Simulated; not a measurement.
Name a neutral molecule of C, F, O, Si and H with HOMO energy (ωB97M-V/def2-TZVPP) between -10.35 and -10.05 eV and HOMO–LUMO gap (PBE/def2-TZVPP) between 4.05 and 4.35 eV (PBE0-D4/def2-TZVP geometry).

`O=C1O[Si]1(O)F` (-10.14 eV, 4.30 eV); `O=C1O[SiH]1F` (-10.06 eV, 4.11 eV). Other molecules can fit too; these were computed, each in one conformer that needn't be the lowest.

Wall times of runs on species here: PBE0-D4/def2-TZVP vibrational analysis (2 runs), 45 to 88 s each. They ran on 2 to 4 threads of Arm Neoverse V1 or Intel Xeon 6975P-C. Shared hosts; development build.
